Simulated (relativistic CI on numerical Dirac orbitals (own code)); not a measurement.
**Radial parameters of Rf III**

These numbers are calculated, not measured: Dirac-Coulomb-Breit CI, KLI orbitals optimised for each configuration, a model potential for QED, valence Slater integrals scaled by 0.85, P86 correlation energy added to each configuration (own radial code, finite nucleus).

Slater integrals F^k, G^k are unscaled and averaged over j, outside the closed core [Rn]; ζ comes from projecting the Hamiltonian with its Breit term on Σ l·s of the shell.

- 5f¹⁴7s6d: G^2(7s,6d) = 29659, ζ(6d) = 2577.7 cm⁻¹; <r>(7s) = 2.91, <r^2>(7s) = 9.441, <r>(6d) = 2.32, <r^2>(6d) = 6.247 (bohr units).
- 5f¹⁴6d²: F^2(6d,6d) = 44644, F^4(6d,6d) = 29426, ζ(6d) = 2312.4 cm⁻¹; <r>(6d) = 2.331, <r^2>(6d) = 6.3 (bohr units).
- 5f¹⁴7s7p: G^1(7s,7p) = 32671, ζ(7p) = 12572 cm⁻¹; <r>(7s) = 2.868, <r^2>(7s) = 9.175, <r>(7p) = 3.754, <r^2>(7p) = 15.75 (bohr units).

Task: Give the Racah parameters of the d shell in 5f¹⁴6d².

Result: B = F²/49 − 5F⁴/441 = 577 cm⁻¹ and C = 35F⁴/441 = 2335 cm⁻¹; values fitted to spectra at such low charge are typically 15 to 30 % smaller.

In this model ζ of a weakly bound d, f or g electron outside closed shells comes out too small, for d by up to a factor of two or three and at times with the wrong sign; that of an outer p electron is too small as well.

For a near-neutral ion this model can misplace configurations by up to about 10,000 cm⁻¹ (more where the count of f electrons changes) and terms by 10 to 25 % of their spread. Rates follow the energies as ν³ (E1, M1) or ν⁵ (E2), so they and the lifetimes can be off by large factors. The fine structure of a lone outer electron comes out too small, for d and f at times inverted, and misplaced configurations move strength between like terms.

Averages of the first 10 configurations, taken without configuration mixing, which lowers the lowest level and can move excited configurations by several eV; other configurations of the list can lie among them:

```
Configuration  Parity  States  Average energy above the lowest level (eV)
      5f¹⁴7s²    even       1                                         0.5
     5f¹⁴7s6d    even      20                                         1.6
      5f¹⁴6d²    even      45                                         3.6
     5f¹⁴7s7p     odd      12                                         6.8
     5f¹⁴6d7p     odd      60                                         8.3
      5f¹⁴7p²    even      15                                        14.5
     5f¹⁴7s7d    even      20                                        13.8
     5f¹⁴6d7d    even     100                                        14.6
     5f¹⁴7s7f     odd      28                                        18.3
     5f¹⁴6d6f     odd     140                                        16.0
```

The run behind this took 2.3 s of wall time on one thread (processor not recorded).
